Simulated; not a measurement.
`BC=O` and `BC(=O)CO` differ in one atom or group.

PBE0-D4/def2-TZVP geometries, multiplicity 1. Each molecule was computed in one conformer, which needn't be the lowest.

| property | `BC=O` |
| --- | --- |
| HOMO–LUMO gap (PBE0/def2-TZVPP) / eV | 6.31 |
| HOMO–LUMO gap (B3LYP/def2-TZVPP) / eV | 5.82 |
| HOMO energy (PBE/def2-TZVPP) / eV | -6.42 |
| LUMO energy (PBE0/def2-TZVPP) / eV | -1.48 |
| LUMO energy (PBE/def2-TZVPP) / eV | -2.72 |
| LUMO energy (B3LYP/def2-TZVPP) / eV | -1.77 |

**Question.** What does the change do to each property? (Best estimate.)

**Answer.** The program gave:
| property | `BC(=O)CO` | shift |
| --- | --- | --- |
| HOMO–LUMO gap (PBE0/def2-TZVPP) / eV | 5.83 | -0.48 |
| HOMO–LUMO gap (B3LYP/def2-TZVPP) / eV | 5.34 | -0.48 |
| HOMO energy (PBE/def2-TZVPP) / eV | -5.14 | 1.28 |
| LUMO energy (PBE0/def2-TZVPP) / eV | -0.80 | 0.68 |
| LUMO energy (PBE/def2-TZVPP) / eV | -1.84 | 0.88 |
| LUMO energy (B3LYP/def2-TZVPP) / eV | -1.09 | 0.68 |

With PBE0 the HOMO rises by 1.18 eV and the LUMO rises by 0.68 eV, so the gap narrows by about 0.50 eV. PBE moves the HOMO by 1.28 eV and ωB97M-V by 1.16 eV. The zero-point energy changes by 92.8 kJ/mol with +12 modes.

B3LYP here is the variant with VWN-RPA as its local correlation; programs differ in this.

Positive LUMOs are unbound, so they and the gaps depend on the basis.

Wall times of runs on species here (6 to 10 atoms): PBE0-D4/def2-TZVPP single point (2 runs), 1.1 to 3.9 s each; B97M-V/def2-TZVPP single point (2 runs), 4 to 15 s each; PBE0-D4/def2-TZVP relaxation (2 runs), 17 to 45 s each; PBE0-D4/def2-TZVP vibrational analysis (2 runs), 29 s to 3.2 min each. They ran on 2 threads of Arm Neoverse V1. The hosts were shared, so the times are rough. The program was a development build.
